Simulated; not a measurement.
**Which method gave which barrier?**

Saddle point of C$_{2}$H$_{10}$BN, singlet (CH₆BN ([BH2][NH][CH3]) + CH₄ → CH₅B ([BH2][CH3]) + CH₅N ([CH3][NH2]) (still joined by a long B–N bond); bonds formed: B1–C7, N2–H6; bonds broken: H6–C7; bonds weakened to dative contacts: B1–N2), PBE0-D4/def2-TZVP structure:

```xyz
14
angstrom
B -0.4663 0.8582 0.1094
N 0.5644 -0.0974 0.7956
C 0.1147 -1.3773 1.2936
H -0.2541 2.0175 0.3398
H -1.6019 0.4686 0.1622
H 0.5541 0.1430 -0.5456
C -0.0069 0.6579 -1.6622
H 1.2343 0.3603 1.3928
H -0.4476 -1.8931 0.5110
H 0.9602 -2.0132 1.5700
H -0.5510 -1.2803 2.1612
H -0.7910 1.3724 -1.9139
H -0.2414 -0.2826 -2.1669
H 0.9324 1.0660 -2.0469
```

Basis: def2-TZVPP, with def2-QZVPP for the basis limit; cores frozen in the correlated methods. Extrapolation: Hartree–Fock as exp(−7.88 √X), correlation as X^−2.97. Four methods, as single points on the PBE0-D4 structures, gave these electronic barriers from the start structure: 46.09, 48.58, 59.32, 72.82 kcal/mol.

Task: The methods were, in alphabetical order, BHLYP-D4, HF, PBE-D4, PBE0-D4. Which gave which? (A judgement: the text doesn't fix the answer.)

Result: The calculation gives: PBE-D4 46.09; PBE0-D4 48.58; BHLYP-D4 59.32; HF 72.82 kcal/mol. For comparison, CCSD(T) at an estimated basis limit (MP2 extrapolated from triple and quadruple zeta, plus CCSD(T) − MP2 in triple zeta) gives 54.33 kcal/mol.

No T1 diagnostic of these runs exceeds 0.012.

Labels in which every atom is bracketed show which atoms are joined, not bond orders.

For scale, one of the runs: CCSD(T)/def2-TZVPP, 264 basis functions, launched by `dft run in.yaml --threads 4 --pin off --events-out ev --progress --plain --max-ram 9574MiB`. Hardware: 4 CPU threads of an Arm Neoverse V1, shared host. Wall time 2.2 min; peak host memory 6.8 GiB.
